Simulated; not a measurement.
Consider the redistribution: `COBCCl` + `FBF` → `BCCl` + `COB(F)F`.

Computed with an electronic-structure code on PBE0-D4/def2-TZVP structures; ΔE is electronic, products minus reactants. CCSD(T)/CBS is the MP2 limit (def2-TZVPP, def2-QZVPP) plus CCSD(T) − MP2 in def2-TZVPP, frozen cores. This one scheme is used for every species. Functionals use def2-TZVPP. B3LYP here is the variant with VWN-RPA as its local correlation; programs differ in this. Each species was taken in one conformer, which may not be the lowest.

Task: Is it downhill or uphill in electronic energy at CCSD(T)/CBS, and by how much? (An estimate is asked.)

Result: The calculation gave: Uphill: ΔE = +0.29 eV.

Task: What do these levels give: ωB97X-V, r2SCAN, PBE0, B3LYP, HF/def2-TZVPP, SCS-MP2/def2-TZVPP, CCSD/def2-TZVPP, CCSD(T)/def2-TZVPP, MP2/def2-QZVPP, SCS-MP2/def2-QZVPP, HF/CBS(def2), MP2/CBS(def2)? (Best estimate.)

Result: The calculation gave: ωB97X-V 0.25, r2SCAN 0.24, PBE0 0.25, B3LYP 0.27, HF/def2-TZVPP 0.11, SCS-MP2/def2-TZVPP 0.29, CCSD/def2-TZVPP 0.26, CCSD(T)/def2-TZVPP 0.30, MP2/def2-QZVPP 0.31, SCS-MP2/def2-QZVPP 0.29, HF/CBS(def2) 0.11, MP2/CBS(def2) 0.30 eV.

Largest T1 diagnostic among the species: 0.013.

From PBE to PBE0 (25 % exact exchange), in def2-TZVPP and without D4, ΔE moves by −0.07 eV. In def2-TZVPP, CCSD(T) changes the Hartree–Fock value by +0.18 eV (the triples alone add +0.04 eV) and MP2 changes it by +0.20 eV.

Wall-clock times of runs on species here (4 to 11 atoms): PBE0-D4/def2-TZVPP single point (4 runs), 0.6 to 2.8 s each; CCSD(T)/def2-TZVPP single point (4 runs), 4.1 s to 2.5 min each. They ran on 2 to 4 threads of Arm Neoverse V1 (where recorded). Some hosts were shared, so the times are rough. The program was a development build.
